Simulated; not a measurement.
Results of a calculation; reference values are marked as such.
Species: the lawrencium ion Lr3+. Configuration: [Rn] 5f14 (the NIST ground configuration).

Level of theory: scalar-relativistic Kohn-Sham, r2SCAN, spin-polarised, spherical densities, finite nucleus; meta-GGA in the generalised Kohn-Sham scheme; Fermi nuclear charge, rms radius 5.95 fm (estimated from 0.836 A^(1/3) + 0.57 fm) (a radial shooting solver on a logarithmic mesh with Libxc functionals).

Energy parts (eV):
| part | energy |
|---|---|
| total | -1020293.88 |
| kinetic | 1268415.47 |
| electron-nucleus | -2643625.96 |
| Hartree | 370738.07 |
| exchange-correlation | -15821.46 |

Orbitals (lengths in bohr, moments of r in powers of bohr; r(max) is where P^2 peaks; r(90%) holds 90 % of the orbital's charge):
orbital	occ.	eigenvalue (eV)	<r>	r(max)	<r^2>	r(90%)
1s	2	-153933.9	0.01142	0.006490	0.0001869	0.0215
2s	2	-30181.19	0.04789	0.04014	0.002747	0.0753
2p	6	-23907.16	0.04633	0.03566	0.002641	0.0761
3s	2	-7921.042	0.1240	0.1147	0.01766	0.183
3p	6	-6218.011	0.1311	0.1205	0.01999	0.196
3d	10	-4990.393	0.1202	0.09926	0.01687	0.186
4s	2	-2172.897	0.2657	0.2543	0.07966	0.379
4p	6	-1618.148	0.2913	0.2774	0.09633	0.420
4d	10	-1147.893	0.3010	0.2799	0.1041	0.443
4f	14	-682.3669	0.2898	0.2389	0.09727	0.443
5s	2	-528.8414	0.5373	0.5156	0.3226	0.756
5p	6	-350.6198	0.6115	0.5795	0.4195	0.867
5d	10	-186.9752	0.7026	0.6430	0.5605	1.02
6s	2	-97.9606	1.175	1.075	1.544	1.67
6p	6	-56.2382	1.480	1.313	2.458	2.13
5f	14	-37.7523	0.9789	0.7609	1.158	1.55

The highest occupied level is 5f at -37.752 eV. The electron density at the nucleus is 1.781e+07 e/bohr^3 (large components only). Summed over all electrons, <r^2> = 46.30 bohr^2, which gives a Langevin (diamagnetic) susceptibility term of -36.7 x 10^-6 cm^3/mol. For comparison, the ionisation energy in NIST's Atomic Spectra Database is 43.6 eV (semi-empirical). In exact Kohn-Sham theory the highest level is minus the ionisation energy, but local and semilocal functionals leave it too shallow, through self-interaction and a potential that decays too fast; potentials with the right tail come closer.

Beside tabulated values, note that scalar-relativistic runs lack spin-orbit coupling.

Time and hardware: the calculation behind this took 0.25 s (wall time) on one thread (processor not recorded).
